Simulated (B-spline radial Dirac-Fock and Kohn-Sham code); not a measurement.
Model: Dirac-Fock (average of configuration) total-energy differences with a finite nucleus, the Breit interaction including its frequency dependence, and self-energy and vacuum-polarisation corrections. Program: an atomic code on a B-spline grid. Free atoms and ions in their tabulated ground configurations, energies from the vacuum level.

Question: Order these levels by binding energy, lowest first.
A. Tc⁵⁺ 3d5/2
B. Rg 5d5/2
C. Pu⁷⁺ 5d5/2
D. Sm⁵⁺ 4d3/2
E. Cf⁶⁺ 5p1/2
F. Md⁺ 5p1/2

Answer: C (207.1 eV), D (221.4 eV), B (265.9 eV), A (335.4 eV), F (400.6 eV), E (439.0 eV).

Values without a named source are computed, but for edge energies of neutral atoms, which are taken from tables.
